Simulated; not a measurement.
Molecule: ZrO3, charge 0, multiplicity 1. 
Coordinates optimised at B3LYP-D3(BJ)/def2-TZVP:
SMILES: [O]=[Zr]1[O][O]1
```xyz
4

Zr     0.0277    -0.2201     0.3424
O     -0.0581    -1.6591    -0.6711
O      0.7036     1.3783    -0.5815
O     -0.7841     1.3810    -0.4594
```

Property: vertical ionisation energy (to the doublet state of charge +1; each state is the SCF solution reached for its spin; for the doublet the Hartree-Fock reference is unstable and T1 is 0.036; for the singlet T1 is 0.030), in eV. Correlated levels leave the core frozen; radicals and triplets are spin-unrestricted; no spin-orbit term is included. Frozen are the shells of the preceding noble gas and the d and f shells that filled before the atom's block. Past Kr the def2 sets carry scalar-relativistic core potentials. CBS(X,Y): correlation extrapolated as X^-3; Hartree-Fock from the larger set.

| level | program | vertical ionisation energy (eV) |
|---|---|---|
| HF/def2-QZVPPD | unnamed code | 8.16 |
| RI-HF/def2-TZVPPD | unnamed code | 8.16 |
| SVWN5/def2-TZVPD | unnamed code | (withheld) |
| PBE/def2-TZVPD | unnamed code | 8.92 |
| r2SCAN/def2-TZVPD | unnamed code | 8.95 |
| B3LYP/def2-TZVPD | unnamed code | (withheld) |
| BHLYP/def2-TZVPD | unnamed code | 9.16 |
| CAM-B3LYP/def2-TZVPD | unnamed code | (withheld) |
| wB97M-V/def2-TZVPD | unnamed code | 9.17 |
| wB97X-V/def2-TZVPD | unnamed code | 9.13 |
| RI-MP2/def2-TZVPPD | unnamed code | 9.89 |
| RI-MP2/def2-QZVPPD | unnamed code | (withheld) |
| RI-MP2/CBS(def2-TZVPPD,def2-QZVPPD) | unnamed code | 10.04 |
| CCSD(T)/def2-SVPD | unnamed code | 8.91 |

Q: What belongs in the gaps?

A: 
- SVWN5/def2-TZVPD, vertical ionisation energy (eV): 9.24
- B3LYP/def2-TZVPD, vertical ionisation energy (eV): 9.18
- CAM-B3LYP/def2-TZVPD, vertical ionisation energy (eV): 9.26
- RI-MP2/def2-QZVPPD, vertical ionisation energy (eV): 9.98
